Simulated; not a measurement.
The gradient vanishes at this geometry of CH4Cl2Si (point group Cs).

```xyz
8

Si    -0.9701    -0.1658     0.0103
C      0.8997     0.1283    -0.1624
Cl     1.7714    -1.0673     0.8268
Cl     1.2779     1.7901     0.3510
H     -1.3116     0.0120     1.4322
H     -1.2666    -1.5394    -0.4427
H     -1.6738     0.8187    -0.8353
H      1.2731     0.0234    -1.1798
```
Charge 0, spin multiplicity 1.

### Question
Minimum or saddle, according to frozen-core MP2/def2-TZVP, restricted as run?

### Answer
Minimum. Modes (cm⁻¹): 156, 190, 221, 297, 524, 625 (the lowest ones).
